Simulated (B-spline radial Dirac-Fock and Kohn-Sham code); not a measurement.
# Diagram lines of Rf⁶⁴⁺

System: Rf⁶⁴⁺ in the configuration [Kr] 4d4 (predicted ground configuration).

Level of theory: Dirac-Fock energy differences between relaxed states, corrected for Breit and QED terms; a B-spline atomic structure program. A line energy is the difference of two single-hole energies; the list is a selection of electric-dipole transitions between resolved j subshells. The model has no electron correlation.

```csv
line,energy (keV),wavelength (Å)
Kβ2' (K-N3),155.929,0.079513
Kβ2'' (K-N2),155.342,0.079813
Kβ1 (K-M3),150.962,0.082130
Kβ3 (K-M2),149.208,0.083095
Kα1 (K-L3),133.949,0.092561
Kα2 (K-L2),126.838,0.097750
Lγ3 (L1-N3),30.088,0.41207
Lγ2 (L1-N2),29.502,0.42026
Lγ5 (L2-N1),28.292,0.43824
Lβ3 (L1-M3),25.121,0.49355
Lβ1 (L2-M4),24.784,0.50025
Lβ4 (L1-M2),23.367,0.53059
```

Values without a named source are computed, but for edge energies of neutral atoms, which are taken from tables.
